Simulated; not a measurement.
All-electron atom: Po3+ in [Xe] 4f14 5d10 6p1 5f2 (not the ground configuration). Method: Dirac Kohn-Sham, Wu-Cohen GGA, spin-unpolarised, spherical densities, finite nucleus; open shells fill j = l - 1/2 first; Fermi nuclear charge, rms radius 5.5628 fm; computed with a radial shooting solver on a logarithmic mesh with Libxc functionals.

Radial electron density D(r) = 4 pi r^2 rho(r):

r (bohr)  D(r) (e/bohr)
0.00111           16.59
0.001517          25.42
0.002056          37.56
0.002808          54.21
0.003806          74.13
0.005199          96.17
0.007047          114.7
0.009627          124.3
0.01305           121.4
0.01782           111.9
0.02416           113.0
0.033             135.6
0.04473           157.8
0.0611            146.9
0.08281           126.4
0.1131            142.9
0.1533            142.5
0.2095            94.86
0.2839            94.39
0.3878            95.90
0.5256            51.87
0.7181            29.96
0.9732            23.37
1.329             11.45
1.802             3.984
2.462             1.460
3.336            0.6317
4.558            0.1988
6.177           0.03314
8.438          0.001605

D(r) has 4 maxima, at r = 0.0103, 0.0481, 0.133, 0.339 bohr, and minima at 0.0206, 0.0848, 0.242 bohr, inside which lie 2.04, 10.99, 30.18 electrons.

Timing: the run behind this needed 0.28 s on one thread (processor not recorded).
